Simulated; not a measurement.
Reactions of `[F][Sn]([Cl])([Cl])[Br]`.

Program: an electronic-structure code. Geometries: PBE0-D4/def2-TZVP. ΔE: electronic, gas phase. CCSD(T)/CBS is the MP2 limit (def2-TZVPP, def2-QZVPP) plus CCSD(T) − MP2 in def2-TZVPP, frozen cores. This one scheme is used for every species. Functionals use def2-TZVPP. B3LYP here is the variant with VWN-RPA as its local correlation; programs differ in this. Elements past krypton have def2 core potentials. For Br, Ge, Sn outer-core shells are correlated without core-valence functions, which leaves a few kJ/mol of doubt a bond. Scalar relativity is left out up to krypton. Each species was taken in one conformer, which may not be the lowest.

| reaction | CCSD/CBS(def2) (kJ/mol) | PBE-D4 (kJ/mol) | B3LYP-D4 (kJ/mol) | CCSD(T)/CBS(def2) (kJ/mol) |
| --- | --- | --- | --- | --- |
| `[F][Sn]([Cl])([Cl])[Br]` + `FCO[SiH3]` → `[F][SnH]([Cl])[Cl]` + `FCO[SiH2]Br` | -14 | -15 | -12 | -13 |
| `[F][Sn]([Cl])([Cl])[Br]` + fluoromethane → `[F][Sn]([F])([Cl])[Cl]` + `CBr` | 18 | 18 | 22 | 16 |
| `[F][Sn]([Cl])([Cl])[Br]` + `N=C([SiH3])Cl` → `[F][Sn]([SiH3])([Cl])[Cl]` + `N=C(Cl)Br` | 109 | 82 | 97 | 107 |
| `[F][Sn]([Cl])([Cl])[Br]` + `Cl[SiH]1CC1` → `[Cl][SnH]([Cl])[Br]` + `F[C@H]1C[Si@@H]1Cl` | 149 | 134 | 139 | 150 |
| `[F][Sn]([Cl])([Cl])[Br]` + `N[SiH](O)Cl` → `[OH][Sn]([F])([Cl])[Br]` + `N[SiH](Cl)Cl` | 70 | 62 | 71 | 68 |
| `[F][Sn]([Cl])([Cl])[Br]` + `O[CH]([SiH3])[GeH3]` → `[OH][Sn]([Cl])([Cl])[Br]` + `F[CH]([SiH3])[GeH3]` | 26 | 25 | 24 | 26 |
| `[F][Sn]([Cl])([Cl])[Br]` + aluminium trichloride → `[F][Sn]([Cl])([Cl])[Cl]` + `[Cl][Al]([Cl])[Br]` | 17 | 16 | 18 | 16 |
| `[F][Sn]([Cl])([Cl])[Br]` + `F[Si]N([SiH3])[SiH3]` → `[F][Sn]([F])([Cl])[Br]` + `[SiH3]N([SiH3])[Si]Cl` | 79 | 65 | 76 | 76 |
| `[F][Sn]([Cl])([Cl])[Br]` + `CBCl` → `[F][SnH]([Cl])[Br]` + `ClBCCl` | 156 | 147 | 153 | 155 |

Largest T1 diagnostic: 0.014, for `F[Si]N([SiH3])[SiH3]`.

Wall-clock times of runs on species here (4 to 12 atoms): PBE-D4/def2-TZVPP single point (28 runs), 0.5 to 8 s each on 2 to 4 threads; PBE0-D4/def2-TZVP vibrational analysis (24 runs), 7.5 s to 4.1 min each on 2 to 4 threads, plus one NVIDIA H100 GPU for one of the runs. They ran on various AMD EPYC, Arm Neoverse and Intel Xeon processors (where recorded). Some hosts and some GPUs were shared with other jobs. The program was a development build.
